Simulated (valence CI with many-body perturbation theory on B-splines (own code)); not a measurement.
# Questions on Ds XLVI

Computed by relativistic CI+MBPT: five valence electrons over a frozen Dirac-Fock core [Kr] 4d10 4f14, a basis of 9 s, 9 p, 8 d, 6 f, 3 g, 1 h functions for each j, with the one-electron correlation potential Σ1, the two-electron term Σ2, the three-electron term Σ3, Breit, model QED; selected CI, second order for the rest, scaled by the run's own slope (own B-spline code, finite nucleus).

The last digits are not significant, and no measured levels were compared; by estimate large intervals hold to a few tenths of a per cent, small ones and those within an open d or f shell to about a per cent. The list stops below the first excitations out of the core. The start configuration was taken from a lighter ion of the sequence.

Levels are named by their leading jj configuration (3d3/2^4 stands for four electrons in 3d with j = 3/2), which in mixed levels can hold well under half, so a name can repeat and another be missing.

Rates and lifetimes use the calculated energies. Strong lines usually hold to 10 to 20 %, long lifetimes can be off by a factor of two.

(1) What is the ground level?

(2) Name the longest-lived excited levels whose lifetime is computed, and their main decay.

(3) Among levels below 2866200 cm⁻¹, which E1 lines absorb most strongly from the ground level?

(4) What is the ionisation energy?

(5) Where does the other parity begin?

Answers

(1) (5s^2 5p1/2^2 5p3/2) J=3/2, composition 49 % 5s2.5p3 2P° + 27 % 5s2.5p3 2D° + 24 % 5s2.5p3 4S°, g = 1.339.

(2) (5s^2 5p1/2 5p3/2^2) J=5/2 at 1900900 cm⁻¹ lives 16.0 ns, mostly by E2 to (5s^2 5p1/2^2 5p3/2) J=3/2; (5s^2 5p1/2 5p3/2^2) J=1/2 at 1948900 cm⁻¹ lives 11.0 ns, mostly by M1 to (5s^2 5p1/2^2 5p3/2) J=3/2; (5s^2 5p1/2 5p3/2^2) J=3/2 at 1866500 cm⁻¹ lives 8.78 ns, mostly by M1 to (5s^2 5p1/2^2 5p3/2) J=3/2.

(3) to (5s 5p1/2^2 5p3/2^2) J=3/2 at 3.509 nm, f = 0.624; to (5s^2 5p1/2^2 5d5/2) J=5/2 at 5.927 nm, f = 0.587; to (5s 5p1/2^2 5p3/2^2) J=5/2 at 3.650 nm, f = 0.200.

(4) 1843.8 eV.

(5) At (5s^2 5p1/2^2 5d3/2) J=3/2, 1315300 cm⁻¹.

The run behind this needed 1.8 min on one thread of Arm Neoverse V1. The host was shared, so the time is rough.
